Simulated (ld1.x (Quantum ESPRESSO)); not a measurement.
**Np (Z = 93): RRKJ pseudisation with PBE, non-relativistic reference atom.**

| Property | Result |
| --- | --- |
| Element | Np (Z = 93) |
| Generator | ld1.x (Quantum ESPRESSO) 7.5 |
| Type | norm-conserving RRKJ (Kleinman–Bylander form) |
| Functional | PBE |
| Relativity | non-relativistic |
| Frozen core | [Xe] 4f14 5d10 6s2 |
| Valence charge | 13 |
| Reference configuration | 5f4 6p6 6d1 7s2 7p0 |
| Partial waves | 7s (bound): rc 2.95 bohr; 6p (bound): rc 2.60 bohr; 6d (bound): rc 2.60 bohr; 5f (bound): rc 1.35 bohr |
| Local potential | all-electron potential smoothed inside 1.40 bohr (lloc = -2) |
| Core correction | a·sin(br)/r model core inside 0.80 bohr |
| rho0 | 0.01 |

All-electron outer shells of the reference configuration (PBE, non-relativistic, ld1.x):

```csv
shell,level (eV),outermost node (bohr),outermost maximum (bohr)
5d,-110.70,0.42,0.78
6s,-36.92,0.87,1.52
6p,-22.83,0.91,1.66
5f,-11.14,0.42,0.96
6d,-3.75,1.04,2.24
7s,-3.47,1.98,4.02
7p,-1.43,2.27,5.04
```

(1) Does this generation succeed?

## Answers

(1) No. ld1.x (Quantum ESPRESSO) 7.5 stopped with "compute_chi: n is too large": the Bessel-function wave could not be built (negative determinant in compute_phi), and the routine for χ then failed on it.

Cost: the run behind this lasted 0.18 s of wall time on one thread (processor not recorded).
